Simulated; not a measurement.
`N#[C][Ge]([F])([F])[F]` + `C[SiH]1C[Se]1` → `[CH3][Ge]([F])([F])[C]#N` + `F[SiH]1C[Se]1`  (redistribution)

Calculated with an electronic-structure code (gas phase, PBE0-D4/def2-TZVP geometries, no zero-point term in ΔE). CCSD(T)/CBS adds triple-zeta CCSD(T) − MP2 to the extrapolated MP2 energy (def2 sets, frozen cores). DFT in def2-TZVPP. B3LYP here is the variant with VWN-RPA as its local correlation; programs differ in this. For Ge, Se outer-core shells are correlated without core-valence functions, which leaves a few kJ/mol of doubt a bond. Scalar relativity is left out up to krypton.

`N#[C][Ge]([F])([F])[F]`:

```xyz
6

N     0.356   -1.117   -2.225
C     0.193   -0.607   -1.208
Ge   -0.074    0.234    0.465
F     1.404    0.433    1.271
F    -1.097   -0.702    1.441
F    -0.781    1.760    0.255
```

`C[SiH]1C[Se]1`:

```xyz
10

C    -1.290    0.792   -0.469
Si   -0.235   -0.518    0.317
C     1.591   -0.318    0.387
Se    1.115   -1.772   -0.940
H    -2.211    0.358   -0.864
H    -1.560    1.557    0.264
H    -0.751    1.264   -1.293
H    -0.881   -1.182    1.473
H     2.065    0.528   -0.100
H     2.158   -0.710    1.225
```

`[CH3][Ge]([F])([F])[C]#N`:

Cartesian coordinates in Å:
```
C 1.279 -0.409 -0.184
Ge -0.352 0.576 -0.022
F -0.241 1.805 1.172
F -0.755 1.390 -1.479
C -1.902 -0.454 0.440
N -2.793 -1.128 0.719
H 1.509 -0.892 0.766
H 1.172 -1.165 -0.962
H 2.083 0.277 -0.450
```

`F[SiH]1C[Se]1`:

Z-matrix (Å, degrees):
```
Si
C 1 1.822
Se 1 2.199 2 60.4
F 1 1.590 2 118.3 3 -110.9
H 1 1.472 2 122.7 3 110.2
H 2 1.085 1 121.7 3 -103.3
H 2 1.085 1 119.7 3 102.9
```

(1) Is it downhill or uphill in electronic energy at CCSD(T)/CBS, and by how much? (Estimate.)

(2) What do these levels give: B3LYP-D4, ωB97X-V, ωB97M-V, B2PLYP, PBE, r2SCAN, SCS-MP2/def2-TZVPP, CCSD/def2-TZVPP, CCSD(T)/def2-TZVPP, MP2/def2-QZVPP, SCS-MP2/def2-QZVPP, MP2/CBS(def2)? (An estimate is asked.)

Largest T1 diagnostic among the species: 0.013.

Results:

(1) The calculation gave: Downhill: ΔE = -21.9 kcal/mol.

(2) Computed: B3LYP-D4 -21.5, ωB97X-V -20.5, ωB97M-V -21.1, B2PLYP -21.1, PBE -20.2, r2SCAN -20.6, SCS-MP2/def2-TZVPP -19.9, CCSD/def2-TZVPP -20.4, CCSD(T)/def2-TZVPP -20.0, MP2/def2-QZVPP -21.0, SCS-MP2/def2-QZVPP -20.7, MP2/CBS(def2) -21.8 kcal/mol.

In def2-TZVPP, CCSD(T) changes the Hartree–Fock value by +1.1 kcal/mol (the triples alone add +0.4 kcal/mol) and MP2 changes it by +1.2 kcal/mol.

Wall times of runs on species here (6 to 10 atoms): PBE0-D4/def2-TZVPP single point (4 runs), 1.6 to 4.1 s each; B97M-V/def2-TZVPP single point (3 runs), 4 to 13 s each; wB97X-V/def2-TZVPP single point (4 runs), 4.6 to 11 s each; MP2/def2-QZVPP single point (4 runs), 11 to 28 s each; PBE0-D4/def2-TZVP relaxation (4 runs), 14 to 40 s each; PBE0-D4/def2-TZVP vibrational analysis (3 runs), 44 s to 3.1 min each. They ran on 2 to 4 threads of Arm Neoverse V1 or Arm Neoverse V2. The hosts were shared with other jobs. The program was a development build.
